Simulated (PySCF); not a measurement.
Method: B3LYP-D3(BJ)/def2-TZVP (PySCF). All species are isolated molecules in the gas phase. B3LYP has the VWN-RPA correlation part, as in Gaussian. 

Reference species (SMILES): `CC1[SiH2][SiH2]1` (neutral, multiplicity 1).

```json
{
 "HOMO–LUMO gap": "6.06 eV"
}
```

Changed species: `[SiH3][SiH]1CC1`.

### Question
What does the change do to the HOMO–LUMO gap?

### Answer
the HOMO–LUMO gap rises by 0.22 eV, to 6.28 eV.
